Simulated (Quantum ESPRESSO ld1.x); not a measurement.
The californium ion Cf2+, configuration [Rn] 5f10.

All-electron calculation, scalar-relativistic Kohn-Sham, LDA (Slater exchange, Perdew-Wang correlation), spin-polarised, spherical densities, point nucleus; open shells are filled with parallel spins first. Program: ld1.x of Quantum ESPRESSO 7.5.

Energy parts (eV):
| part | energy |
|---|---|
| total | -896046.5 |
| kinetic | 1088017.9 |
| electron-nucleus | -2299180.2 |
| Hartree | 329108.9 |
| exchange-correlation | -13993.0 |

Orbitals (lengths in bohr, moments of r in powers of bohr; <r^-3> diverges for s and p1/2):
| orbital | occ. | eigenvalue (eV) | <r^-3> |
|---|---|---|---|
| 1s up | 1 | -135751 | - |
| 1s down | 1 | -135751 | - |
| 2s up | 1 | -26027.6 | - |
| 2s down | 1 | -26027.5 | - |
| 2p up | 3 | -21075.7 | 62490 |
| 2p down | 3 | -21075.7 | 62490 |
| 3s up | 1 | -6711.78 | - |
| 3s down | 1 | -6711.28 | - |
| 3p up | 3 | -5359.16 | 15540 |
| 3p down | 3 | -5358.64 | 15540 |
| 3d up | 5 | -4306.51 | 1622 |
| 3d down | 5 | -4306.09 | 1622 |
| 4s up | 1 | -1780.78 | - |
| 4s down | 1 | -1780.41 | - |
| 4p up | 3 | -1340.62 | 4227 |
| 4p down | 3 | -1340.28 | 4227 |
| 4d up | 5 | -940.237 | 407.1 |
| 4d down | 5 | -939.862 | 407.1 |
| 4f up | 7 | -529.900 | 93.36 |
| 4f down | 7 | -529.379 | 93.36 |
| 5s up | 1 | -417.618 | - |
| 5s down | 1 | -416.054 | - |
| 5p up | 3 | -277.277 | 1077 |
| 5p down | 3 | -275.341 | 1081 |
| 5d up | 5 | -141.729 | 86.33 |
| 5d down | 5 | -139.514 | 86.73 |
| 5f up | 7 | -19.4907 | 9.778 |
| 5f down | 3 | -17.4062 | 9.562 |
| 6s up | 1 | -71.9146 | - |
| 6s down | 1 | -69.9479 | - |
| 6p up | 3 | -39.3777 | 162.9 |
| 6p down | 3 | -37.9635 | 157.4 |
| 6d up | 0 | -13.5929 | 5.617 |
| 6d down | 0 | -13.0270 | 5.141 |
| 7s up | 0 | -15.6428 | - |
| 7s down | 0 | -15.3197 | - |

The highest occupied level is 5f down at -17.406 eV. The density falls to 0.001 e/bohr^3 at r = 3.57 bohr. Spin moment in Bohr magnetons: 4. For comparison, the ionisation energy in NIST's Atomic Spectra Database is 22.4 eV (semi-empirical). In exact Kohn-Sham theory the highest level is minus the ionisation energy, but local and semilocal functionals leave it too shallow, through self-interaction and a potential that decays too fast; potentials with the right tail come closer.

Beside tabulated values, note that scalar-relativistic runs lack spin-orbit coupling.

Cost: the calculation behind this needed 1.1 s on one thread (processor not recorded).
